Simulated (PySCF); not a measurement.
Which determinant of SbAt lies lowest?

Unrestricted PBE0; basis Sb def2-SVP with ECP28, At def2-SVP with ECP60; scalar-relativistic core potentials; PySCF 2.14. Outer shells of the fragments: Sb 4d10 5s2 5p3; At 5d10 6s2 6p5.

Followed along the bond (rough minima from three points):

```json
{"2Ms+1": "3", "unpaired": "π ↑↑", "⟨S²⟩ at the start": "2.01", "R at minimum (Å)": "2.81", "Te (eV)": "0.00"}
{"2Ms+1": "1", "unpaired": "π ↑↓", "⟨S²⟩ at the start": "1.01", "R at minimum (Å)": "2.80", "Te (eV)": "0.30"}
{"2Ms+1": "1", "unpaired": "none", "⟨S²⟩ at the start": "0.00", "R at minimum (Å)": "2.78", "Te (eV)": "1.15"}
{"2Ms+1": "5", "unpaired": "σ ↑, π ↑↑↑", "⟨S²⟩ at the start": "6.00", "R at minimum (Å)": "none in the scan", "Te (eV)": "≤ 2.96"}
```

Solutions found at the starting distance of 2.790 Å, counted from the lowest of them; the search is not exhaustive and high or unbound solutions are not listed, so other states can lie among these:

| 2Ms+1 | unpaired | term | E (eV) | ⟨S²⟩ | ⟨Lz²⟩ | μ (D) |
| --- | --- | --- | --- | --- | --- | --- |
| 3 | π ↑↑ | ³Σ⁻ | 0.00 | 2.01 | 0.00 | -1.18 |
| 1 | π ↑↓ | mixed | 0.30 | 1.01 | 2.01 | -1.03 |
| 1 | none | mixed | 1.15 | 0.00 | 2.00 | -0.59 |
| 3 | σ ↑, π ↑ | ³Π | 2.37 | 2.03 | 1.01 | -1.53 |
| 1 | σ ↓, π ↑ | mixed | 2.61 | 1.01 | 1.01 | -1.46 |
| 3 | π ↑↑ | mixed | 3.53 | 2.00 | 2.01 | 4.15 |
| 5 | σ ↑, π ↑↑↑ | ⁵Π | 3.78 | 6.00 | 1.00 | 2.60 |
| 3 | σ ↑, π ↑ | ³Π | 3.93 | 2.01 | 1.00 | 1.82 |
| 5 | σ ↑↑, π ↑↑ | ⁵Σ⁻ | 3.97 | 6.00 | 0.00 | 0.14 |
| 1 | σ ↓, π ↑ | mixed | 4.13 | 1.01 | 1.00 | 1.91 |

A term symbol is given only where ⟨S²⟩ and ⟨Lz²⟩ are close to those of a pure state; real π, δ and φ orbitals otherwise mix terms. A positive dipole means Sb(−)At(+).

Spin–orbit coupling is left out, which matters for elements this heavy, above all for dissociation energies. Counting both spins, an empty level lies below a filled one in some of these solutions, because spin and occupation are held.

Cost: the PySCF run behind this (2 atoms in its input) needed 6.9 s of wall time on one thread of Intel Xeon 6975P-C (Granite Rapids). The host was shared with other jobs.
